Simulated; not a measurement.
Input (PBE0/STO-3G):

Input:
```yaml
crystal:
  periodic: [false, false, false]
  atoms:
    - {symbol: Sn, position_ang: [-0.00000000, -0.00000000, -0.29954676]}
    - {symbol: F, position_ang: [0.00000000, 0.00000000, 1.66414866]}
basis:
  gaussian:
    orbitals: STO-3G
hamiltonian:
  xc: {name: PBE0}
magnetization: {spin_polarized: true, initial_magnetization: 1}
```

Output:

```
WARN dft: RAYON_NUM_THREADS=1 ignored (pool sized by the plan → 1); use --threads N
Functional definition: PBE0
integrals: 0.01 GiB planned
428 factors; integrals over basis functions are off by at most 2.7e-5 eV
mean field: 0.16 GiB planned
mean field evaluation 1: about -164989.3827 eV, gradient 9.2e0 eV
mean field evaluation 2: about -164974.4817 eV, gradient 5.5e1 eV
mean field evaluation 4: about -164990.3698 eV, gradient 2.1e-1 eV
mean field evaluation 8: about -164990.3714 eV, gradient 2.3e-2 eV
mean field evaluation 16: about -164990.3714 eV, gradient 8.2e-6 eV
mean field -164990.37139482 eV, -6063.2843142693 hartree, gradient 8.2e-6 eV, S^2 0.751956; 0 other end points of the search recorded, 0 dependent functions left out
reference -164990.37140487 eV, -6063.2843146385 hartree; 30, 29 occupied and 2, 3 virtual orbitals, 428 factors
Total energy: -164990.37140487 eV, -6063.2843146385 hartree
```
